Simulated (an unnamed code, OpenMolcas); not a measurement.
**CH8BNSi (SMILES BN(C)[SiH3]): the HOMO–LUMO gap, rung by rung**

CH8BNSi has 12 atoms, charge 0, and is taken as a singlet. As SMILES, `BN(C)[SiH3]`. The coordinates come from a PBE0-D4/def2-TZVP relaxation.

Quantity: the HOMO–LUMO gap, in eV. The values are calculated.

| level | kind | program | value (eV) | CPU time |
| --- | --- | --- | --- | --- |
| BLYP/6-31G* (spherical functions) | GGA | unnamed code | 6.04 | 7.1 s |
| M06-2X/6-31G* (spherical functions) | hybrid meta-GGA | OpenMolcas | 10.58 | – |
| r2SCAN0/6-31G* (spherical functions) | hybrid meta-GGA | unnamed code | 8.68 | 16 s |
| B3LYP/6-31G* (Cartesian functions) | global hybrid | OpenMolcas | 7.87 | – |
| CAM-B3LYP/6-31G* (spherical functions) | range-separated hybrid | unnamed code | 10.88 | 8.6 s |
| wB97M-V/6-31G* (spherical functions) | range-separated hybrid | unnamed code | 12.68 | 82 s |
| wB97X/6-31G* (spherical functions) | range-separated hybrid | unnamed code | 13.02 | 30 s |
| B2PLYP/6-31G* (spherical functions) | double hybrid | unnamed code | 10.89 | 11 s |

The values span 6.04 to 13.02 eV. Orbital gaps aren't excitation energies, and those of double hybrids come from the SCF part alone; they tend to grow with the share of exact exchange. CPU times are rough (shared hosts, several kinds of processor): they show what a rung costs within a factor of a few.

Hardware for the timed runs behind this: one thread of AMD EPYC 7R43 (Zen 3) or Arm Neoverse V1. The machines were shared, and the unnamed code was a development build.
